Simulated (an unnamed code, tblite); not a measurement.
Cost and result up the ladder for Cu(THT)(OtBu) (C8H17CuOS) (28 atoms). The state is a singlet with charge 0. Geometry: PBE-D4/def2-SVP.

Cartesian coordinates in Å:
```
Cu -0.225 -0.169 -0.226
S -2.316 -0.701 -0.098
C -3.012 0.647 1.016
C -3.254 0.005 2.389
C -2.247 -1.139 2.564
C -2.317 -1.957 1.278
H -3.934 1.035 0.544
H -2.257 1.454 1.044
H -3.168 0.764 3.193
H -4.285 -0.403 2.435
H -1.219 -0.735 2.687
H -2.475 -1.763 3.452
H -1.457 -2.633 1.114
H -3.259 -2.538 1.203
O 1.513 0.280 -0.143
C 2.290 0.510 -1.290
C 1.728 1.706 -2.088
C 3.719 0.832 -0.808
C 2.315 -0.745 -2.189
H 2.347 1.966 -2.974
H 0.700 1.468 -2.439
H 1.663 2.595 -1.428
H 3.696 1.719 -0.144
H 4.413 1.036 -1.650
H 4.115 -0.020 -0.219
H 1.285 -0.971 -2.540
H 2.672 -1.616 -1.602
H 2.967 -0.627 -3.080
```

The unnamed code on 2 threads of AMD EPYC 7R13 on a shared host and a share (18 GiB) of an NVIDIA H100 80GB HBM3; xTB runs through tblite on one thread. Times are rough, summed over both states, and most runs start from the orbitals of an earlier one. PBE0-D4/def2-TZVP serves as the yardstick here, not as an exact answer. The other state is a triplet.

The xTB rows come from tblite. Single mean-field runs in def2-TZVP are fitted with def2-universal-jkfit.

xTB has no spin-polarisation term.

```csv
level,functions,wall time
GFN2-xTB,71,-
GFN1-xTB,88,-
PBE-D4/def2-TZVP,463,7.2 s
PBE0-D4/def2-TZVP (with forces),463,10 s
r2SCAN-D4/def2-TZVP (with forces),463,11 s
```

(1) Estimate what each level gives for the vertical triplet (eV).

Answers

(1) 
| level | vertical triplet (eV) | difference from PBE0-D4/def2-TZVP (eV) |
| --- | --- | --- |
| GFN2-xTB | 3.61 | -0.40 |
| GFN1-xTB | 4.12 | 0.12 |
| PBE-D4/def2-TZVP | 3.77 | -0.24 |
| PBE0-D4/def2-TZVP (with forces) | 4.01 | 0.00 |
| r2SCAN-D4/def2-TZVP (with forces) | 3.81 | -0.20 |
